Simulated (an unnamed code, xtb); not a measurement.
## Relative energy of two structures of CH2CaO

Structure a: a singlet given by its coordinates. Structure b: a triplet given by its coordinates. Both are isolated molecules in the gas phase, relaxed with B3LYP-D4/def2-TZVP.

a (Å):

```tsv
atom	x (Å)	y (Å)	z (Å)
C	-0.1782	0.2660	0.4836
Ca	1.6759	-0.6981	-0.7889
O	0.3125	0.8033	-0.6330
H	0.0414	0.7486	1.4387
H	-1.1504	-0.2304	0.4440
```

Close contacts (Å): C1–Ca2 2.45, C1–O3 1.33, Ca2–O3 2.03, C1–H4 1.09, C1–H5 1.09.

b (Å):

```xyz
5

C    -0.2462    0.3099    0.5219
Ca    1.8082   -0.7289   -0.9169
O     0.3407    0.7223   -0.5870
H     0.0049    0.7906    1.4688
H    -1.2065   -0.2044    0.4577
```

Close contacts (Å): C1–Ca2 2.71, C1–O3 1.32, Ca2–O3 2.09, C1–H4 1.09, C1–H5 1.09.

Which of the two would you expect CCSD(T)/def2-TZVPP electronic energies to favour?

Structure b; the calculation gives E(b) − E(a) = −0.082 eV.

Level by level:

| level | geometry | E(b) − E(a) (eV) | departure from the last row (eV) | job, with rough time for the two |
| --- | --- | --- | --- | --- |
| B3LYP-D4/def2-TZVP | B3LYP-D4/def2-TZVP | −0.136 | −0.054 | optimisation, 36 s |
| HF/def2-TZVPP | B3LYP-D4/def2-TZVP | −1.587 | −1.505 | part of the CCSD(T) run |
| MP2/def2-TZVPP | B3LYP-D4/def2-TZVP | −0.110 | −0.028 | part of the CCSD(T) run |
| CCSD(T)/def2-TZVPP | B3LYP-D4/def2-TZVP | −0.082 |  | single point, 34 s |

The levels shown agree on the order. The largest departure from CCSD(T)/def2-TZVPP is that of HF/def2-TZVPP, 1.505 eV. Levels run at GFN2-xTB geometries aren't shown.

With harmonic frequencies from B3LYP-D4/def2-TZVP (ideal gas, rigid rotor, one conformer each, 400 K, 1 atm): the zero-point term adds −0.014 eV; ΔH is −0.085 and ΔG −0.161 eV.

The T1 diagnostic of structure a is large, so the coupled-cluster value is less sure. Open shells are spin-unrestricted. The closed-shell singlet above a triplet ground state is poorly described by one determinant. The correlated steps freeze 7 core orbitals; the last core shell of Ca is correlated, in a basis made for valence electrons. ΔG holds the spin degeneracy. Run with the unnamed code; the last row on 2 threads of Arm Neoverse V1 on a shared host.
